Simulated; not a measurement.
`CN[SiH2]F` + H₂Te → `F[SiH2][TeH]` + CH₃NH₂ at 298.15 K and 1 bar (ligand exchange at the Si–N bond).

Isolated molecules relaxed with PBE0-D4/def2-TZVP; ΔE leaves out vibrations. CBS: MP2 limit from def2 TZ/QZ plus the TZ coupled-cluster correction, frozen cores. Elements past krypton have def2 core potentials. For Te outer-core shells are correlated without core-valence functions, which leaves a few kJ/mol of doubt a bond. Each species was taken in one conformer, which may not be the lowest.

```csv
species,CCSD(T)/CBS energy (Eh),H − E (kJ/mol),S (J/(mol·K))
`CN[SiH2]F`,-485.32263,214.9,317.2
H₂Te,-268.91024,41.3,228.4
`F[SiH2][TeH]`,-658.47489,86.8,316.4
CH₃NH₂,-95.75281,180.0,240.4
```

H − E and S are ideal-gas, rigid-rotor, harmonic terms from PBE0-D4/def2-TZVP, for one conformer and one mirror image of each species. 1 Eh = 2625.50 kJ/mol, R = 8.31446 J/(mol·K).

Q: By hand: ΔE, ΔH, ΔS and ΔG.

A: ΔE = (-658.47489) + (-95.75281) − (-485.32263) − (-268.91024) = 0.00517 Eh = 13.6 kJ/mol. Δ(H − E) = 86.8 + 180.0 − 214.9 − 41.3 = 10.6, so ΔH = 24.2 kJ/mol. ΔS = 316.4 + 240.4 − 317.2 − 228.4 = 11.2 J/(mol·K). ΔG = 24.2 − 298.15 × (11.2)/1000 = 20.9 kJ/mol.

Q: By hand: the equilibrium constant, and the temperature at which ΔG would vanish if ΔH and ΔS stayed fixed.

A: log₁₀ K = −ΔG/(RT ln 10) = -3.7. ΔG = 0 at ΔH/ΔS = 2161 K, though so small a ΔS makes that figure unsure.

The number of gas molecules stays the same, so ΔS is small and ΔH decides. A doubt of 5 kJ/mol in ΔE shifts log₁₀ K by 0.9 here. Other conformers and mirror images would add mixing entropy, several J/(mol·K) or more a flexible species. These are equilibria of isolated gas molecules and say nothing of rates. Largest T1 diagnostic: 0.011 (customary marks: 0.02 for closed shells, 0.045 for open ones).

Wall times of runs on species here (3 to 10 atoms): PBE0-D4/def2-TZVP relaxation (4 runs), 1.4 to 42 s each; PBE0-D4/def2-TZVP vibrational analysis (4 runs), 1.5 s to 3.2 min each. They ran on 2 threads of AMD EPYC 7R13 or Arm Neoverse V2 (where recorded). Some hosts were shared, so the times are rough. The program was a development build.
